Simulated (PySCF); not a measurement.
Species: C5H13BGeO2.
Structure used (PBE0-D3(BJ)/def2-SVP), in Å, numbered top down from 1:
```
atom  x, y, z in Å
O1     1.7385   -0.0101   -1.9679
B2     2.2933   -0.0892   -0.7220
O3     3.6294   -0.2344   -0.5068
Ge4    0.9887    0.0178    0.8900
C5    -0.2192    1.5645    0.6952
C6    -1.2306    1.3077   -0.4233
C7    -2.0745    0.0464   -0.2324
C8    -1.2990   -1.2705   -0.2995
C9    -0.3012   -1.4731    0.8422
H10    2.3629   -0.0632   -2.7023
H11    4.1706   -0.2745   -1.3050
H12    1.7285    0.0635    2.2471
H13    0.3537    2.4858    0.5050
H14   -0.7416    1.7090    1.6568
H15   -0.6987    1.2330   -1.3888
H16   -1.9075    2.1756   -0.5158
H17   -2.6039    0.1063    0.7374
H18   -2.8613    0.0298   -1.0047
H19   -0.7661   -1.3164   -1.2669
H20   -2.0204   -2.1065   -0.3117
H21   -0.8290   -1.4951    1.8118
H22    0.2204   -2.4380    0.7441
```

All values: PBE0/pcSseg-1 (PySCF, non-relativistic), on one gas-phase PBE0-D3(BJ)/def2-SVP geometry that isn't relaxed in the solvent. The solvent is an IEF-PCM continuum (cavity from Bondi-type radii × 1.2). Specific hydrogen bonds and non-electrostatic terms are outside this model. Spin–orbit coupling is left out although an atom past zinc is present.

```json
{"run": "gas", "E − E(gas) (kJ/mol)": "0.00", "HOMO (eV)": "-7.21", "HOMO–LUMO gap (eV)": "7.47", "dipole (D)": "3.21"}
{"run": "P", "E − E(gas) (kJ/mol)": "-35.44", "HOMO (eV)": "-7.28", "HOMO–LUMO gap (eV)": "7.58", "dipole (D)": "3.93"}
{"run": "Q", "E − E(gas) (kJ/mol)": "-24.95", "HOMO (eV)": "-7.25", "HOMO–LUMO gap (eV)": "7.56", "dipole (D)": "3.74"}
```

Task: The runs were made in acetonitrile and chloroform. Which run belongs to which solvent?

Result: P = acetonitrile, Q = chloroform. The dielectric constants are 4.711 (chloroform), 35.69 (acetonitrile), and the energy falls further as ε rises. In this model the ground state sees the solvent through ε alone.

Task: How constant is the ratio of the lowering to (ε − 1)/(2ε + 1)?

Result: 
| solvent | (ε − 1)/(2ε + 1) | E − E(gas) (kJ/mol) | ratio (kJ/mol) | polarisation term (kJ/mol) |
| --- | --- | --- | --- | --- |
| chloroform | 0.356 | -24.95 | -70.1 | -27.54 |
| acetonitrile | 0.479 | -35.44 | -73.9 | -40.67 |

The ratio changes by +5.5 % in size from chloroform to acetonitrile. The polarisation term is half the interaction of the solute with the induced surface charges.

On one thread, Arm Neoverse V1 (aarch64), shared host, this took 57 s wall and 1.4 GiB of memory at its peak. This is the whole shielding run at PBE0/pcSseg-1 in acetonitrile, SCF included.
